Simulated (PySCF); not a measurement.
Screening by computed properties: pick the candidate that meets the target.

Species are written as SMILES; each is one conformer at its optimised geometry, gas phase, non-relativistic unless stated. Electronic properties by PySCF.

The conformers computed, where there is a choice (atom-mapped SMILES and torsion angles):
- `[F:1][C:2]([F:3])([F:4])[CH2:5][SiH2:6][SiH2:7][GeH3:8]`: F1–C2–C5–Si6 -54°, C2–C5–Si6–Si7 -52°, C5–Si6–Si7–Ge8 -171°
- `[O:1]=[P@@:2]([OH:3])([CH:4]1[CH2:5][CH2:6]1)[C:7]([F:8])([F:9])[F:10]`: O1–P2–C4–C5 -164°, O1–P2–C7–F8 -69°, H–O3–P2–O1 -28°
- `[NH2:1][SiH2:2][SiH2:3][OH:4]`: N1–Si2–Si3–O4 167°, H–N1–Si2–Si3 -51°, H–N1–Si2–Si3 169°, H–O4–Si3–Si2 -47°

(1) Wanted: lowest triplet excitation (Tamm–Dancoff) between 4.9 eV and 6 eV (TDA B3LYP/def2-SVPD) and HOMO–LUMO gap above 6.6 eV (B3LYP/def2-SVPD), at PBE0-D3(BJ)/def2-SVP geometries. Which candidate meets both?
A. `Cn1cc[n+](C)[c-]1->[Al]([F])([F])[F]`
B. `O=[P@@](O)(C1CC1)C(F)(F)F`
C. `FC(F)(F)C[SiH2][SiH2][GeH3]`
D. `N[SiH2][SiH2]O`

Answers

(1) C. Computed values:
| species | lowest triplet excitation (Tamm–Dancoff) | HOMO–LUMO gap |
| --- | --- | --- |
| Cn1cc[n+](C)[c-]1->[Al]([F])([F])[F] | 4.81 eV | 6.82 eV |
| N[SiH2][SiH2]O | 4.95 eV | 6.31 eV |
| FC(F)(F)C[SiH2][SiH2][GeH3] | 5.77 eV | 7.22 eV |
| O=[P@@](O)(C1CC1)C(F)(F)F | 6.71 eV | 7.89 eV |

Cost: 4 timed runs behind this (TDDFT B3LYP/def2-SVPD; inputs of 11 to 19 atoms) took 46 s to 7.4 min of wall time each, on 1 to 2 threads of Arm Neoverse V1 or Intel Xeon 6975P-C (where recorded). Some hosts were shared with other jobs, which can slow a run.
